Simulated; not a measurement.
Reactions of CH7BOSi, SMILES `COB[SiH3]`.

Gas-phase electronic energies from the program, PBE0-D4/def2-TZVP geometries. CCSD(T)/CBS is the MP2 limit (def2-TZVPP, def2-QZVPP) plus CCSD(T) − MP2 in def2-TZVPP, frozen cores. This one scheme is used for every species. DFT in def2-TZVPP. No spin–orbit coupling; open shells (•) take unrestricted orbitals. For Ge outer-core shells are correlated without core-valence functions, which leaves a few kJ/mol of doubt a bond. Scalar relativity is left out up to krypton. Each species was taken in one conformer, which may not be the lowest.

| reaction | r2SCAN-D4 (kJ/mol) | B2PLYP (kJ/mol) | ωB97M-V (kJ/mol) |
| --- | --- | --- | --- |
| `COB[SiH3]` + HCl → `COBCl` + SiH₄ | -118 | -120 | -120 |
| `COB[SiH3]` + `C[SiH2][GeH3]` → `CB[SiH3]` + `CO[SiH2][GeH3]` | 61 | 63 | 61 |
| `COB[SiH3]` → `C[SiH2]BO` | -85 | -80 | -85 |
| `COB[SiH3]` + H₂O → `COBO` + SiH₄ | -160 | -164 | -163 |
| `COB[SiH3]` + `BC` → `CBBOC` + SiH₄ | 3 | 6 | 4 |
| `COB[SiH3]` → `BC(O)[SiH3]` | 126 | 137 | 124 |
| `COB[SiH3]` + HCl → `[SiH3]BCl` + CH₃OH | 53 | 56 | 55 |
| `COB[SiH3]` → `[BH]OC`• + `[SiH3]`• | 341 | 355 | 376 |
| `COB[SiH3]` + CH₃SH → `CSB[SiH3]` + CH₃OH | 27 | 37 | 35 |
| `COB[SiH3]` + `O[SiH2][SiH](Cl)Cl` → `COBCl` + `O[SiH2][SiH]([SiH3])Cl` | -26 | -21 | -20 |

Give the CCSD(T)/CBS values in the same order. (Estimate.)

Computed: -114, 61, -86, -153, 6, 130, 53, 373, 30, -21 kJ/mol.

Largest T1 diagnostic: 0.015, for `[BH]OC`•.

Wall-clock times of runs on species here (2 to 13 atoms): PBE0-D4/def2-TZVPP single point (21 runs), 0.2 to 4.6 s each; wB97M-V/def2-TZVPP single point (21 runs), 0.55 to 18 s each; PBE0-D4/def2-TZVP relaxation (21 runs), 0.65 s to 1.9 min each; PBE0-D4/def2-TZVP vibrational analysis (20 runs), 0.8 s to 3.2 min each. They ran on 2 to 4 threads of various AMD EPYC, Arm Neoverse and Intel Xeon processors (where recorded). Some hosts were shared, and the program was a development build.
